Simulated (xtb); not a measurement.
F2Zn, charge +1, sextet, at a GFN2-xTB geometry of the parent state (bent here, whereas the real ZnF2 molecule is linear) (a state made from the parent by changing its charge; the sextet is a highly excited state, since ZnF2 is closed-shell and its cation should be a doublet).

Here is a job for xtb.
```
$ xtb mol.xyz --gfn 2 --chrg 1 --uhf 5 --json

# file mol.xyz
3

Zn     0.12354814     0.24440345     0.24927362
F     -0.42372069     0.69631363    -1.38959384
F      0.01189356    -1.51099178     0.55868176
```

Question: Estimate the total energy that GFN2-xTB (xtb 6.7.1) returns for this input.

Answer: -8.5981 Eh

Question: What is the computed partial charges in atom order (GFN2-xTB)?

Answer: Zn1 -0.23, F2 0.62, F3 0.62. The reversed signs come from the forced sextet, which moves electrons out of fluorine 2p levels into higher, normally empty orbitals; they don't describe the ground state's bonding.
